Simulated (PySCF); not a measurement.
PySCF input:

```python
from pyscf import gto, scf, dft

mol = gto.M(
    atom='''
    C     1.24889928    0.11989250    0.43704499
    C     0.09848013    0.00945395    0.03446254
    C    -1.16217014   -0.11156663   -0.40669463
    H     2.25840526    0.21680359    0.79031569
    H    -1.65635077    0.71686991   -0.91200534
    H    -1.71331014   -1.04035242   -0.26718776
    ''',
    basis='def2-tzvpd',
    charge=1,
    spin=0,
    verbose=4,
)

mf = dft.RKS(mol, xc='pw6b95').density_fit(auxbasis='def2-universal-jkfit')
mf.grids.level = 3
mf.conv_tol = 1e-9
mf.max_cycle = 100
mf.max_memory = 1500
mf.kernel()
if not mf.converged:
    mf = mf.newton()
    mf.kernel(mf.make_rdm1())
mf.analyze()
```

Question: Which total energy does the run end on?

Answer: -115.87799 Eh (PW6B95/def2-TZVPD).
